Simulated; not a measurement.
Values are calculated unless marked as measured or tabulated.
Species: the fluorine ion F+. Configuration: [He] 2s2 2p4.

Code: a radial shooting solver on a logarithmic mesh with Libxc functionals. Model: scalar-relativistic Kohn-Sham, exchange-only B88, spin-unpolarised, spherical densities, finite nucleus; Fermi nuclear charge, rms radius 2.8976 fm.

Energy parts (hartree):
| part | energy |
|---|---|
| total | -98.83315 |
| kinetic | 99.00689 |
| electron-nucleus | -232.16926 |
| Hartree | 43.83205 |
| exchange | -9.50284 |

Orbitals (lengths in bohr, moments of r in powers of bohr; r(90%) holds 90 % of the orbital's charge):
| orbital | occ. | eigenvalue (hartree) | <r^2> | <r^4> | r(90%) | <1/r> |
|---|---|---|---|---|---|---|
| 1s | 2 | -25.13159 | 0.04196 | 0.004601 | 0.316 | 8.633 |
| 2s | 2 | -1.69889 | 1.120 | 2.421 | 1.54 | 1.516 |
| 2p | 4 | -1.00237 | 1.254 | 3.781 | 1.69 | 1.375 |

The highest occupied level is 2p at -27.276 eV. Summed over all electrons, <r^2> = 7.341 bohr^2, which gives a Langevin (diamagnetic) susceptibility term of -5.81 x 10^-6 cm^3/mol. For comparison, the ionisation energy in NIST's Atomic Spectra Database is 34.971 eV (measured). In exact Kohn-Sham theory the highest level is minus the ionisation energy, but local and semilocal functionals leave it too shallow, through self-interaction and a potential that decays too fast; potentials with the right tail come closer. The electron density at the nucleus is 468.4 e/bohr^3 (large components only).

Beside tabulated values, note that spin-unpolarised runs miss the spin-polarisation part of the exchange energy of open shells.

Timing: the run behind this took 0.08 s of wall time on one thread (processor not recorded).
